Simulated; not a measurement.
Results of a calculation; reference values are marked as such.
Np+, configuration [Rn] 5f4 6d1 7s1. Level of theory: Dirac Kohn-Sham, exchange-only PBE, spin-unpolarised, spherical densities, point nucleus; open shells fill j = l - 1/2 first (a radial shooting solver on a logarithmic mesh with Libxc functionals).

Unscreened Slater integrals over Kohn-Sham orbitals (cm^-1). Large and small components are both included. Empty in this configuration: 5f7/2.

F0(6d3/2,6d3/2): 67851
F2(6d3/2,6d3/2): 35045
F0(6d3/2,7s1/2): 57522
G2(6d3/2,7s1/2): 22029
F0(6d3/2,5f5/2): 84418
F2(6d3/2,5f5/2): 28121
G1(6d3/2,5f5/2): 18873
G3(6d3/2,5f5/2): 13342
F0(6d3/2,6p3/2): 80568
F2(6d3/2,6p3/2): 37486
G1(6d3/2,6p3/2): 41780
G3(6d3/2,6p3/2): 25878
F0(6d3/2,5f7/2): 83943
F2(6d3/2,5f7/2): 28703
G3(6d3/2,5f7/2): 14143
G5(6d3/2,5f7/2): 10370
F0(7s1/2,7s1/2): 52050
F0(7s1/2,5f5/2): 65369
G3(7s1/2,5f5/2): 4614.8
F0(7s1/2,6p3/2): 63443
G1(7s1/2,6p3/2): 7563.9
F0(7s1/2,5f7/2): 65141
G3(7s1/2,5f7/2): 4979.7
F0(5f5/2,5f5/2): 144300
F2(5f5/2,5f5/2): 70158
F4(5f5/2,5f5/2): 45243
F0(5f5/2,6p3/2): 118290
F2(5f5/2,6p3/2): 52843
G2(5f5/2,6p3/2): 36528
G4(5f5/2,6p3/2): 26572
F0(5f5/2,5f7/2): 141980
F2(5f5/2,5f7/2): 68847
F4(5f5/2,5f7/2): 44343
G2(5f5/2,5f7/2): 68770
G4(5f5/2,5f7/2): 44304
G6(5f5/2,5f7/2): 32306
F0(6p3/2,6p3/2): 106380
F2(6p3/2,6p3/2): 58001
F0(6p3/2,5f7/2): 117070
F2(6p3/2,5f7/2): 52965
G2(6p3/2,5f7/2): 37586
G4(6p3/2,5f7/2): 27179
F0(5f7/2,5f7/2): 139750
F2(5f7/2,5f7/2): 67640
F4(5f7/2,5f7/2): 43524
F6(5f7/2,5f7/2): 31721

Run time: the run behind this took 0.31 s (wall time) on one thread (processor not recorded).
